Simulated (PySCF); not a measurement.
Isomers of CH10N2OSi2.

All values: CAM-B3LYP/def2-SVPD (PySCF) at GFN2-xTB geometries, gas phase, one conformer each. Core orbitals are frozen in the response; Δα² is half the sum of the squared differences of the principal polarisabilities.

Question: Rank by dipole moment, highest first.
A. `[CH3:1][O:2][Si@H:3]([NH2:4])[NH:5][SiH3:6]` with C1–O2–Si3–N4 57°, O2–Si3–N4–H -174° and 51°, O2–Si3–N5–Si6 116°
B. `[CH3:1][NH:2][Si@H:3]([OH:4])[NH:5][SiH3:6]` with C1–N2–Si3–O4 -50°, N2–Si3–O4–H -63°, N2–Si3–N5–Si6 173°
C. `[CH3:1][NH:2][SiH2:3][NH:4][SiH2:5][OH:6]` with C1–N2–Si3–N4 177°, N2–Si3–N4–Si5 179°, Si3–N4–Si5–O6 -177°, N4–Si5–O6–H 54°
D. `[NH2:1][Si:2]([NH2:3])([OH:4])[CH2:5][SiH3:6]` with H–N1–Si2–N3 -64° and 165°, N1–Si2–N3–H 69° and -64°, N1–Si2–O4–H -175°, N1–Si2–C5–Si6 -67°
E. `[CH3:1][N:2]([SiH3:3])[Si@@H:4]([NH2:5])[OH:6]` with C1–N2–Si4–N5 -151°, N2–Si4–N5–H -48° and 179°, N2–Si4–O6–H -71°
F. `[CH3:1][O:2][SiH2:3][SiH:4]([NH2:5])[NH2:6]` with C1–O2–Si3–Si4 54°, O2–Si3–Si4–N5 133°, Si3–Si4–N5–H -69° and 66°, Si3–Si4–N6–H -38° and -175°

Answer: C (2.43 D), B (2.16 D), F (1.53 D), D (1.21 D), E (1.05 D), A (0.71 D).

Question: Rank by mean static polarisability, lowest first.
A. `[NH2:1][Si:2]([NH2:3])([OH:4])[CH2:5][SiH3:6]` with H–N1–Si2–N3 -64° and 165°, N1–Si2–N3–H 69° and -64°, N1–Si2–O4–H -175°, N1–Si2–C5–Si6 -67°
B. `[CH3:1][O:2][Si@H:3]([NH2:4])[NH:5][SiH3:6]` with C1–O2–Si3–N4 57°, O2–Si3–N4–H -174° and 51°, O2–Si3–N5–Si6 116°
C. `[CH3:1][O:2][Si@@H:3]([NH2:4])[SiH2:5][NH2:6]` with C1–O2–Si3–N4 -68°, O2–Si3–N4–H 180° and -44°, O2–Si3–Si5–N6 -68°, Si3–Si5–N6–H -40° and -178°

Answer: B (12.09 Å³), A (12.32 Å³), C (12.64 Å³).

Question: Rank by polarisability anisotropy Δα, lowest first.
A. `[CH3:1][NH:2][Si@H:3]([OH:4])[NH:5][SiH3:6]` with C1–N2–Si3–O4 -50°, N2–Si3–O4–H -63°, N2–Si3–N5–Si6 173°
B. `[CH3:1][N:2]([SiH3:3])[Si@@H:4]([NH2:5])[OH:6]` with C1–N2–Si4–N5 -151°, N2–Si4–N5–H -48° and 179°, N2–Si4–O6–H -71°
C. `[CH3:1][O:2][Si@@H:3]([NH2:4])[SiH2:5][NH2:6]` with C1–O2–Si3–N4 -68°, O2–Si3–N4–H 180° and -44°, O2–Si3–Si5–N6 -68°, Si3–Si5–N6–H -40° and -178°
D. `[NH2:1][Si:2]([NH2:3])([OH:4])[CH2:5][SiH3:6]` with H–N1–Si2–N3 -64° and 165°, N1–Si2–N3–H 69° and -64°, N1–Si2–O4–H -175°, N1–Si2–C5–Si6 -67°

Answer: C (1.49 Å³), B (2.04 Å³), D (2.49 Å³), A (3.57 Å³).

All values together:

| SMILES | μ (D) | HOMO (eV) | LUMO (eV) | α (Å³) | Δα (Å³) |
| --- | --- | --- | --- | --- | --- |
| CO[Si@H](N)N[SiH3] | 0.71 | -8.85 | 0.89 | 12.09 | 1.67 |
| CO[SiH2][SiH](N)N | 1.53 | -8.20 | 0.46 | 12.81 | 2.17 |
| CN[SiH2]N[SiH2]O | 2.43 | -8.28 | 0.89 | 12.17 | 3.78 |
| N[Si](N)(O)C[SiH3] | 1.21 | -8.83 | 0.72 | 12.32 | 2.49 |
| CN([SiH3])[Si@@H](N)O | 1.05 | -8.25 | 0.97 | 12.12 | 2.04 |
| CN[Si@H](O)[SiH2]N | 1.65 | -8.11 | 0.37 | 12.70 | 1.67 |
| CN[Si@H](O)N[SiH3] | 2.16 | -8.30 | 0.89 | 12.21 | 3.57 |
| CN[Si@@H](N)O[SiH3] | 0.77 | -8.24 | 0.98 | 12.09 | 2.39 |
| CO[Si@@H](N)[SiH2]N | 2.23 | -8.49 | 0.67 | 12.64 | 1.49 |

Conformers: `[CH3:1][O:2][Si@H:3]([NH2:4])[NH:5][SiH3:6]` with C1–O2–Si3–N4 57°, O2–Si3–N4–H -174° and 51°, O2–Si3–N5–Si6 116°; `[CH3:1][O:2][SiH2:3][SiH:4]([NH2:5])[NH2:6]` with C1–O2–Si3–Si4 54°, O2–Si3–Si4–N5 133°, Si3–Si4–N5–H -69° and 66°, Si3–Si4–N6–H -38° and -175°; `[CH3:1][NH:2][SiH2:3][NH:4][SiH2:5][OH:6]` with C1–N2–Si3–N4 177°, N2–Si3–N4–Si5 179°, Si3–N4–Si5–O6 -177°, N4–Si5–O6–H 54°; `[NH2:1][Si:2]([NH2:3])([OH:4])[CH2:5][SiH3:6]` with H–N1–Si2–N3 -64° and 165°, N1–Si2–N3–H 69° and -64°, N1–Si2–O4–H -175°, N1–Si2–C5–Si6 -67°; `[CH3:1][N:2]([SiH3:3])[Si@@H:4]([NH2:5])[OH:6]` with C1–N2–Si4–N5 -151°, N2–Si4–N5–H -48° and 179°, N2–Si4–O6–H -71°; `[CH3:1][NH:2][Si@H:3]([OH:4])[SiH2:5][NH2:6]` with C1–N2–Si3–O4 174°, N2–Si3–O4–H -51°, N2–Si3–Si5–N6 73°, Si3–Si5–N6–H -175° and 48°; `[CH3:1][NH:2][Si@H:3]([OH:4])[NH:5][SiH3:6]` with C1–N2–Si3–O4 -50°, N2–Si3–O4–H -63°, N2–Si3–N5–Si6 173°; `[CH3:1][NH:2][Si@@H:3]([NH2:4])[O:5][SiH3:6]` with C1–N2–Si3–N4 58°, N2–Si3–N4–H 176° and 38°, N2–Si3–O5–Si6 -106°; `[CH3:1][O:2][Si@@H:3]([NH2:4])[SiH2:5][NH2:6]` with C1–O2–Si3–N4 -68°, O2–Si3–N4–H 180° and -44°, O2–Si3–Si5–N6 -68°, Si3–Si5–N6–H -40° and -178°.

Timing: 9 timed runs behind this (TDDFT CAM-B3LYP/def2-SVPD; inputs of 16 atoms) took 32 to 81 s of wall time each (median 76 s), on one thread of Arm Neoverse N1 or Arm Neoverse V2. The hosts were shared with other jobs, which can slow a run.
